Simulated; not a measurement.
Species: the praseodymium ion Pr4+. Configuration: [Kr] 4d10 4f1 5s2 5p5 6p1 (not the ground configuration). All-electron calculation, Dirac Kohn-Sham, exchange-only B88, spin-unpolarised, spherical densities, point nucleus; open shells fill j = l - 1/2 first. Program: a radial shooting solver on a logarithmic mesh with Libxc functionals.

Unscreened Slater integrals over Kohn-Sham orbitals (cm^-1). Large and small components are both included. Empty in this configuration: 4f7/2.

\begin{tabular}{lr}
integral & value \\ \hline
F0(6p1/2,6p1/2) & 58918 \\
F0(6p1/2,4f5/2) & 76937 \\
G2(6p1/2,4f5/2) & 3813.5 \\
F0(6p1/2,5p3/2) & 72043 \\
G2(6p1/2,5p3/2) & 6129.5 \\
F0(6p1/2,5p1/2) & 72489 \\
G0(6p1/2,5p1/2) & 4356.1 \\
F0(6p1/2,4f7/2) & 76892 \\
G4(6p1/2,4f7/2) & 3597.7 \\
F0(4f5/2,4f5/2) & 220510 \\
F2(4f5/2,4f5/2) & 106060 \\
F4(4f5/2,4f5/2) & 66781 \\
F0(4f5/2,5p3/2) & 145960 \\
F2(4f5/2,5p3/2) & 52992 \\
G2(4f5/2,5p3/2) & 26655 \\
G4(4f5/2,5p3/2) & 21153 \\
F0(4f5/2,5p1/2) & 150730 \\
G2(4f5/2,5p1/2) & 29885 \\
F0(4f5/2,4f7/2) & 219750 \\
F2(4f5/2,4f7/2) & 105700 \\
F4(4f5/2,4f7/2) & 66555 \\
G2(4f5/2,4f7/2) & 105520 \\
G4(4f5/2,4f7/2) & 66450 \\
G6(4f5/2,4f7/2) & 47873 \\
F0(5p3/2,5p3/2) & 122810 \\
F2(5p3/2,5p3/2) & 66791 \\
F0(5p3/2,5p1/2) & 125220 \\
G2(5p3/2,5p1/2) & 67626 \\
F0(5p3/2,4f7/2) & 145760 \\
F2(5p3/2,4f7/2) & 53212 \\
G2(5p3/2,4f7/2) & 26992 \\
G4(5p3/2,4f7/2) & 21381 \\
F0(5p1/2,5p1/2) & 127830 \\
F0(5p1/2,4f7/2) & 150510 \\
G4(5p1/2,4f7/2) & 23648 \\
F0(4f7/2,4f7/2) & 219000 \\
F2(4f7/2,4f7/2) & 105350 \\
F4(4f7/2,4f7/2) & 66335 \\
F6(4f7/2,4f7/2) & 47789 \\
\end{tabular}

The run behind this took 0.24 s (wall time) on one thread (processor not recorded).
